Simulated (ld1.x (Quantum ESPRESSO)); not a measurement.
# Which change was made? (Ra, TM)

- Element: Ra
- Generator: ld1.x (Quantum ESPRESSO) 7.5
- Type: norm-conserving Troullier–Martins (Kleinman–Bylander form)
- Functional: PBE
- Relativity: scalar-relativistic
- Frozen core: [Rn]
- Valence charge: 2
- Reference configuration: 6d0 7s1 7p1
- Partial waves: 7s (bound): rc 3.50 bohr; 7p (bound): rc 3.70 bohr; 5f channel at -0.1 Ry: rc 3.90 bohr; 6d (bound, empty): rc 3.20 bohr
- Local potential: the d channel
- Core correction: a·sin(br)/r model core inside 3.00 bohr

Cutoffs, loose and tight: the cutoffs (Ry, on a coarse ladder) from which the occupation-weighted sum of valence levels, in a spherical-Bessel basis at the reference potential, stays within 10 and 1 mRy of its value at 400 Ry. They do not see the model core or the augmentation charge, which bear on the density cutoff. Test errors are all-electron minus pseudo excitation energies from the reference, over the configurations 6d0 7s2 7p0; 6d0 7s1 7p0; 6d0 7s1.5 7p0; 6d1 7s0 7p0; 6d0 7s0 7p1; 6d1 7s1 7p0; 6d0 7s0 7p2; variants that change the core or the reference have their own tests. The largest error is taken over the tests solved by every variant that gives reliable tests at all, those not shown here included: 6d0 7s0 7p1; 6d0 7s0 7p2; 6d1 7s0 7p0.

The base gives: outcome: generated; cutoff, loose: 8 Ry; cutoff, tight: 18 Ry; bound ghosts: s; largest test error (meV): +92.

Problem. After one change the result is: outcome: generated; cutoff, loose: 70 Ry; cutoff, tight: 100 Ry; bound ghosts: p, s; largest test error (meV): +70. Which change was it?
A. all radii but the core radius scaled by about 0.87 (s 3.06, p 3.22, d 2.80, f 3.40 bohr)
B. all radii but the core radius scaled by about 0.78 (s 2.74, p 2.90, d 2.52, f 3.06 bohr)
C. all radii but the core radius scaled by about 1.26 (s 4.40, p 4.66, d 4.02, f 4.90 bohr)

Solution. B. The others give: all radii but the core radius scaled by about 0.87 (s 3.06, p 3.22, d 2.80, f 3.40 bohr) → outcome: generated; cutoff, loose: 25 Ry; cutoff, tight: 40 Ry; bound ghosts: p, s; largest test error (meV): +53 | all radii but the core radius scaled by about 1.26 (s 4.40, p 4.66, d 4.02, f 4.90 bohr) → outcome: generated; cutoff, loose: 6 Ry; cutoff, tight: 6 Ry; bound ghosts: s; largest test error (meV): +59.

Run times: 4 timed runs behind this took 1.7 to 3 s of wall time each, on one thread (processor not recorded).
